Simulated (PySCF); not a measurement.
Spinor energies of Rf(86+) (rutherfordium, charge +86)

Start: [Ar]. Calculated with PySCF 2.14 in an uncontracted even-tempered set (17 s from 38 bohr⁻², ratio 2.4; 15 p from 50 bohr⁻², ratio 2.4; 4 d from 170 bohr⁻², ratio 2.6; 4 f from 260 bohr⁻², ratio 2.6): generalised Hartree-Fock with the X2C-1e Hamiltonian and a Gaussian nucleus; one run each with spin-orbit coupling (SO) switched off, then screened by Boettger's factors.

| spinor shell | electrons | ε, spin-free (eV) | ε, screened SO (eV) | weight of nominal j (screened SO) | rms radius, screened SO (bohr) |
| --- | --- | --- | --- | --- | --- |
| 1s1/2 | 2 | -166221.5 | -166054.3 | 1.000 | 0.0125 |
| 2s1/2 | 2 | -39260.2 | -39210.0 | 1.000 | 0.0504 |
| 2p1/2 | 2 | -32752.7 | -38282.5 | 1.000 | 0.0416 |
| 2p3/2 | 4 | -32752.7 | -31002.7 | 1.000 | 0.0525 |
| 3s1/2 | 2 | -15369.2 | -15354.5 | 1.000 | 0.124 |
| 3p1/2 | 2 | -13504.9 | -14976.4 | 1.000 | 0.117 |

(1) Where does 3p3/2 lie, and what is the 3p spin-orbit splitting (screened SO)?

| quantity | spin-free | screened SO |
| --- | --- | --- |
| E (hartree) | -28529.04255 | -28725.37512 |
| M_J | 0 | 0 |
| ⟨J²⟩ | 0.000 | 0.000 |
| ⟨L²⟩ | 0.000 | 0.290 |
| ⟨S²⟩ | 0.000 | 0.290 |

Breit and QED terms are absent; they matter most for the inner s and p1/2 levels.

Densities and radii are taken from the X2C orbitals without a picture-change correction, which distorts them close to the nucleus.

Without spin-orbit coupling the j labels of p, d and f shells carry no meaning; the spin-free column gives the mean over the occupied spinors of each nl shell.

## Answers

(1) At -13018.7 eV, 1957.7 eV above 3p1/2.
